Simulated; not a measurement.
Reactions of ClGeH₃S, SMILES `[SH][GeH2][Cl]`.

Program: an electronic-structure code. Geometries: PBE0-D4/def2-TZVP. ΔE: electronic, gas phase. CBS: MP2 limit from def2 TZ/QZ plus the TZ coupled-cluster correction, frozen cores. This one scheme is used for every species. Open shells (•) are unrestricted, without spin–orbit coupling. For Br, Ge outer-core shells are correlated without core-valence functions, which leaves a few kJ/mol of doubt a bond. Scalar relativity is left out up to krypton. Each species was taken in one conformer, which may not be the lowest.

```
                                                    reaction  CCSD/CBS(def2) (kcal/mol)
    `[SH][GeH2][Cl]` + `C[SiH3]` → `C[SiH2][GeH2][SH]` + HCl                       13.3
  `[SH][GeH2][Cl]` + `O[SiH3]` → `[SiH3][O][GeH2][SH]` + HCl                        6.1
        `[SH][GeH2][Cl]` + `[CH3]`• → `[S][GeH2][Cl]`• + CH₄                      -17.8
`[SH][GeH2][Cl]` + `F[C](F)F`• → `[S][GeH2][Cl]`• + `FC(F)F`                      -20.0
             `[SH][GeH2][Cl]` + HBr → `[Cl][GeH2][Br]` + H₂S                       -7.7
```

**Question.** Give the CCSD(T)/CBS values in the same order. (Estimate.)

**Answer.** Computed: 12.7, 5.9, -17.7, -19.3, -7.3 kcal/mol.

Largest T1 diagnostic: 0.014, for `F[C](F)F`•.

Wall-clock times of runs on species here (2 to 12 atoms): PBE0-D4/def2-TZVP relaxation (14 runs), 0.6 to 52 s each; PBE0-D4/def2-TZVP vibrational analysis (12 runs), 1.5 s to 2.9 min each. They ran on 2 to 4 threads of various AMD EPYC and Arm Neoverse processors (where recorded). Some hosts were shared, so the times are rough. The program was a development build.
